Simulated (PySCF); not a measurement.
Molecule: `[PH3+][BH2-]/C=N/C`, C2H9BNP.

Structure with atom numbers: `[CH3:1]/[N:2]=[CH:3]/[BH2-:4][PH3+:5]`; H(Xn) means a hydrogen on atom n.

Geometry PBE0-D3(BJ)/def2-SVP throughout; GIAO in PySCF 2.14, gas phase, one conformer, non-relativistic; equivalent atoms averaged; basis pcSseg-1.

For orientation, KT2 gives these shifts δ (against TMS, NH3, BF3·OEt2, H3PO4 at the same level): C3 182.3, C1 53.5, N2 344.9, B4 -34.2, P5 -156.4, H(C3) 8.46, H(P5) 4.09, H(C1) 3.27, H(B4) 2.40 ppm.

A run gave: C3 193.4, C1 52.7, N2 359.3, B4 -32.4, P5 -143.0, H(C3) 8.60, H(P5) 4.07, H(C1) 3.25, H(B4) 2.27 ppm (shifts δ (against TMS, NH3, BF3·OEt2, H3PO4 at the same level)).

Q: Which functional was used in that run?
A. BLYP
B. HF
C. B97-2
D. BHandHLYP
E. KT3

A: C. N2 tells them apart best: B97-2 gives 359.3, HF gives 364.8, KT3 gives 339.5, BLYP gives 372.3, BHandHLYP gives 374.8 ppm.

Cost: 5 timed runs behind this (inputs of 14 atoms) took 5.1 to 17 s of wall time each (median 14 s), on one thread (processor not recorded). Among them: HF/pcSseg-1 NMR shielding, 5.1 s; KT3/pcSseg-1 NMR shielding, 17 s. Each time covers all that its run computed.
